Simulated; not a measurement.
Final energies of [HgBr]+ ([Br][Hg+]) in kcal/mol relative to the state "singlet", each level at its own relaxed geometry (unnamed code in def2-TZVP with def2 ECPs; correlated levels with the program's default frozen cores; open shells unrestricted; singlets unrestricted at r2SCANh, unrestricted at CAM-B3LYP, restricted at MP2, restricted at CCSD(T)). An optimiser finds the nearest stationary point, so a lower structure may exist.

The multiplicity alone is fixed; the levels may sit in different spatial states of the open shells.

CCSD(T) started from a stationary point reached with r2SCANh/def2-TZVP with def2 ECPs; MP2 started from a stationary point reached with r2SCANh/def2-TZVP with def2 ECPs, and so inherits that basin.

The structure taken as zero, at frozen-core CCSD(T)/def2-TZVP with def2 ECPs:

```xyz
2

Hg    -0.7730    -0.6180    -0.6640
Br     0.7730     0.6180     0.6640
```
Charge +1, spin multiplicity 1.

| state | ends at CCSD(T) as | r2SCANh | CAM-B3LYP | MP2 | CCSD(T) |
|---|---|---|---|---|---|
| triplet | bonds of the start (C∞v) | 21.4 | 20.2 | 24.5 | … |
| singlet | bonds of the start (C∞v) | 0.0 | 0.0 | 0.0 | 0.0 |

### Question
Estimate the withheld CCSD(T) energies.

### Answer

- triplet, CCSD(T): 23.9

Frozen orbitals beyond the core potentials: 9. Spin–orbit coupling is left out, which matters for heavy atoms.
